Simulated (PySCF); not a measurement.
ethenoxy(silyl)silane (C2H8OSi2), SMILES O(C=C)[SiH2][SiH3].

Geometry optimised at PBE0-D3(BJ)/def2-SVP. Other conformers were not sampled.

Two levels are set side by side: PBE/def2-TZVP (PySCF) and M06-2X/def2-TZVP (PySCF). Same geometry, gas phase. Differences are taken from unrounded values.

| quantity | M06-2X |
|---|---|
| orbital gap (eV) | 8.65 |
| highest occupied level (eV) | -8.21 |
| lowest empty level (eV) | 0.44 |
| dipole moment (D) | 0.48 |
| mean polarisability (bohr³) | 81.7 |

### Question
What does PBE give, and how far is it from M06-2X? (Estimate from the structure and the level; the computed values follow.)

### Answer

```tsv
quantity	PBE	PBE minus M06-2X
orbital gap (eV)	4.52	-4.13
highest occupied level (eV)	-5.82	2.39
lowest empty level (eV)	-1.29	-1.73
dipole moment (D)	0.34	-0.14
mean polarisability (bohr³)	86.0	4.4
```

PBE's occupied levels lie high since its potential decays too fast outside the molecule; exact exchange lowers them and widens the gap. Loosely held outer electrons make PBE densities more polarisable. Differences between two approximate levels are no errors against the true value.

Rough cost on one machine, each run with all the roots and properties that it gave: M06-2X against PBE about 3 times.
